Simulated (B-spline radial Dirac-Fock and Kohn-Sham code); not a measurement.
X-ray scattering factor of Bk³⁹⁺

System: the Bk³⁹⁺ ion in the configuration [Kr] 4d10 4f12.

These are calculated numbers from an atomic code on a B-spline grid; the model is Dirac-Fock densities. f₀ is the Fourier transform of the spherical electron density, S the Waller-Hartree incoherent function, and s = sin θ/λ. The electron scattering factor follows from the Mott-Bethe formula f_e = 0.023934 Å⁻¹·(Z − f₀)/s².

| s (Å⁻¹) | f₀ | S | f_e (Å) |
| --- | --- | --- | --- |
| 0 | 58.000 | 0.000 | – |
| 0.1 | 57.733 | 0.188 | 93.981 |
| 0.12 | 57.616 | 0.270 | 65.459 |
| 0.14 | 57.479 | 0.366 | 48.261 |
| 0.18 | 57.142 | 0.602 | 29.444 |
| 0.21 | 56.836 | 0.815 | 21.798 |
| 0.26 | 56.230 | 1.235 | 14.435 |
| 0.32 | 55.349 | 1.842 | 9.735 |
| 0.39 | 54.126 | 2.676 | 6.746 |
| 0.48 | 52.279 | 3.917 | 4.646 |
| 0.58 | 49.927 | 5.470 | 3.349 |
| 0.71 | 46.522 | 7.664 | 2.397 |
| 0.87 | 42.043 | 10.476 | 1.738 |
| 1.07 | 36.434 | 13.931 | 1.266 |
| 1.3 | 30.537 | 17.614 | 0.941 |
| 1.59 | 24.533 | 21.736 | 0.686 |
| 1.94 | 19.565 | 26.082 | 0.492 |
| 2.37 | 16.011 | 30.738 | 0.345 |
| 2.9 | 13.494 | 35.528 | 0.238 |
| 3.54 | 11.165 | 39.912 | 0.164 |
| 4.33 | 8.638 | 43.698 | 0.113 |
| 5.28 | 6.506 | 46.870 | 0.078 |
| 6.46 | 5.151 | 49.634 | 0.053 |

f₀ starts at the number of electrons, 58, and has fallen to half at s ≈ 1.37 Å⁻¹. The sum of ⟨r²⟩ over the electrons is 3.634 bohr². For an ion f_e diverges as s goes to zero, because of the net charge.
